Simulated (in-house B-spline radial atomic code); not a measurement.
Inner levels of darmstadtium as electrons are removed. A shift is the extra binding of the orbital against the neutral atom ([Rn] 5f14 6d9 7s1). The density at the nucleus is averaged over the nuclear charge. Computed with an all-electron radial atomic-structure program (B-spline basis): Dirac-Hartree-Fock, average of the configuration, finite nuclei.

For ions that NIST doesn't list, the configuration is carried over from the isoelectronic series.

```tsv
ion	configuration	shift of 3d5/2 (eV)	shift of 4d5/2 (eV)	shift of 3d3/2 (eV)	radius of 3d5/2 (bohr)	radius of 4d5/2 (bohr)	radius of 3d3/2 (bohr)	Σ<r²> (bohr²)	change of density at nucleus (bohr⁻³)
Ds35+	[Xe] 4f14 5d7	1103.54	1061.96	1104.39	0.11318	0.27418	0.10686	7.2924	-7076.8
Ds36+	[Xe] 4f14 5d6	1157.09	1111.35	1158.14	0.11316	0.2739	0.10684	6.9054	-5411.6
Ds37+	[Xe] 4f14 5d5	?	?	?	?	?	?	?	?
Ds38+	[Xe] 4f14 5d4	1266.16	1211.69	1267.62	0.11311	0.27332	0.1068	6.1574	-1960.8
Ds39+	[Xe] 4f14 5d3	1321.68	1262.62	1323.35	0.11309	0.27302	0.10678	5.7958	-174.9
Ds40+	[Xe] 4f14 5d2	1377.84	1314.06	1379.74	0.11307	0.27271	0.10676	5.4422	1651.1
Ds41+	[Xe] 4f14 5d1	1434.66	1366	1436.79	0.11304	0.27239	0.10674	5.0962	3517.1
Ds42+	[Xe] 4f14	1492.12	1418.44	1494.49	0.11302	0.27207	0.10672	4.7577	5423.6
Ds43+	[Kr] 4d10 4f14 5s2 5p5	1553.34	1474.42	1555.96	0.11299	0.27166	0.10669	4.4667	4595.3
Ds44+	[Kr] 4d10 4f14 5s2 5p4	1615.11	1530.84	1617.98	0.11296	0.27124	0.10666	4.1809	3734.7
Ds45+	[Kr] 4d10 4f14 5s2 5p3	?	?	?	?	?	?	?	?
Ds46+	[Kr] 4d10 4f14 5s2 5p2	1740.3	1644.94	1743.71	0.1129	0.2704	0.10661	3.6239	1913.7
Ds47+	[Kr] 4d10 4f14 5s2 5p1	?	?	?	?	?	?	?	?
Ds48+	[Kr] 4d10 4f14 5s2	1867.69	1760.73	1871.66	0.11284	0.26954	0.10655	3.0857	-45.8
Ds49+	[Kr] 4d10 4f14 5s1	1936.26	1822.73	1940.53	0.11281	0.26899	0.10652	2.8625	-47570.5
Ds50+	[Kr] 4d10 4f14	2005.36	1885.13	2009.94	0.11277	0.26845	0.10649	2.6426	-96114.3
Ds51+	[Kr] 4d10 4f13	2108.81	1968.66	2113.64	0.1127	0.26706	0.10643	2.5454	-93664.4
```

Fill in the row of Ds37+.

shift of 3d5/2 (eV): 1211.3; shift of 4d5/2 (eV): 1161.26; shift of 3d3/2 (eV): 1212.55; radius of 3d5/2 (bohr): 0.11314; radius of 4d5/2 (bohr): 0.27362; radius of 3d3/2 (bohr): 0.10682; Σ<r²> (bohr²): 6.5271; change of density at nucleus (bohr⁻³): -3706.4.

Fill in the row of Ds45+.

shift of 3d5/2 (eV): 1677.43; shift of 4d5/2 (eV): 1587.68; shift of 3d3/2 (eV): 1680.57; radius of 3d5/2 (bohr): 0.11293; radius of 4d5/2 (bohr): 0.27083; radius of 3d3/2 (bohr): 0.10664; Σ<r²> (bohr²): 3.9; change of density at nucleus (bohr⁻³): 2841.2.

Fill in the row of Ds47+.

shift of 3d5/2 (eV): 1803.72; shift of 4d5/2 (eV): 1702.63; shift of 3d3/2 (eV): 1807.41; radius of 3d5/2 (bohr): 0.11287; radius of 4d5/2 (bohr): 0.26997; radius of 3d3/2 (bohr): 0.10658; Σ<r²> (bohr²): 3.3525; change of density at nucleus (bohr⁻³): 951.8.

Cost: 18 timed runs behind this took 0.67 to 2.3 s of wall time each (median 1.2 s), on one thread (processor not recorded).
